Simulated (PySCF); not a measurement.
B2(mu-H)2(Me)4 (C4H14B2), SMILES CBC.CBC (of the two monomers; the molecule is their bridged dimer), neutral, multiplicity 1.

Geometry optimised at B3LYP-D3(BJ)/def2-SVP. The isomer is the one that the SMILES or the coordinates give; other isomers of the formula were not compared.

These are PySCF with CAM-B3LYP/def2-TZVP values and carry that method's errors.

Symmetry labels are those of the subgroup D2h that the program uses (full group D2h).

Computed valence orbital energies around the gap with their symmetry:
```tsv
orbital	symmetry	energy (eV)
HOMO−7	B1g	-12.05
HOMO−6	Au	-11.97
HOMO−5	B1u	-11.90
HOMO−4	B3g	-11.66
HOMO−3	B3u	-10.91
HOMO−2	B2u	-10.84
HOMO−1	Ag	-10.45
HOMO	B3g	-9.95
LUMO	Ag	1.12
LUMO+1	B2g	1.36
LUMO+2	B1u	2.18
LUMO+3	B2u	2.54
```
